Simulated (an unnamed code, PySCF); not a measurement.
C₂H₈BNOSe, singlet, at a GFN2-xTB geometry. Base run: PySCF with CASSCF(6,6)/STO-3G.

PySCF was given this input:
```python
from pyscf import gto, scf, mcscf
import numpy

mol = gto.M(
    atom='''
B    -0.433393    0.476258    0.028906
N    -1.284484   -0.528159   -0.443796
C    -2.693160   -0.340229   -0.721094
C    -0.866767   -1.886539   -0.717148
H    -2.903772   -0.558819   -1.772933
H    -3.293488   -1.014861   -0.102239
H    -3.000089    0.682900   -0.513412
H    -1.430866   -2.589755   -0.096779
H    -1.040792   -2.133295   -1.769005
H     0.194279   -2.006722   -0.502447
O    -0.772052    1.755564    0.299115
H    -1.676647    2.033148    0.163874
Se    1.473417    0.139583    0.381800
H     1.749535    1.473487    0.810319
''',
    basis='sto-3g',
    charge=0,
    spin=0,
    verbose=3,
)

mf = scf.RHF(mol)
mf.kernel()
mc = mcscf.CASSCF(mf, 6, 6)
mc.fix_spin_(ss=0.0)
mc.kernel()
occ = numpy.linalg.eigvalsh(mc.fcisolver.make_rdm1(mc.ci, mc.ncas, mc.nelecas))[::-1]
ss = mc.fcisolver.spin_square(mc.ci, mc.ncas, mc.nelecas)[0]
print('natural occupations', occ.round(4), ' <S^2>', round(ss, 4))
```

Programs used: unnamed code, PySCF; a row that names a program was run with it.

Variants of this job, named by their change:

```tsv
change	ΔE vs base (mEh)	natural occupations	<S^2> of the state	outcome
base	0.000	1.98 1.98 1.98 0.02 0.02 0.02	0.00	converged
active space = 4 electrons, 4 orbitals	13.346	1.98 1.98 0.02 0.02	0.00	converged
active space = 10 electrons, 8 orbitals	…	…	0.00	converged
active space = 4 electrons, 6 orbitals	…	…	0.00	converged
start = MP2 natural orbitals	-6.810	1.99 1.98 1.98 0.02 0.02 0.02	0.00	converged
state_average = 2 states	-	-	-	not converged
conv_tol = 1e-5	0.001	1.98 1.98 1.98 0.02 0.02 0.02	0.00	converged
solver = newton	0.000	1.98 1.98 1.98 0.02 0.02 0.02	0.00	converged
orbitals = fixed (CASCI)	…	…	0.00	converged
fix_spin_ = off	0.000	1.98 1.98 1.98 0.02 0.02 0.02	0.00	converged
code = unnamed	0.034	-	-	converged
```

Question: Fill in the missing entries.

Answer: 
- active space = 10 electrons, 8 orbitals, ΔE vs base (mEh): -2.371
- active space = 10 electrons, 8 orbitals, natural occupations: 2.00 1.99 1.99 1.98 1.97 0.03 0.02 0.02
- active space = 4 electrons, 6 orbitals, ΔE vs base (mEh): 14.991
- active space = 4 electrons, 6 orbitals, natural occupations: 1.99 1.97 0.03 0.01 0.00 0.00
- orbitals = fixed (CASCI), ΔE vs base (mEh): 32.563
- orbitals = fixed (CASCI), natural occupations: 2.00 1.99 1.99 0.01 0.01 0.00

Active orbitals are taken around the Fermi level unless the row says otherwise; CASSCF can end in different local minima, and two programs can end on different orbitals. State-averaged rows give the lowest state.
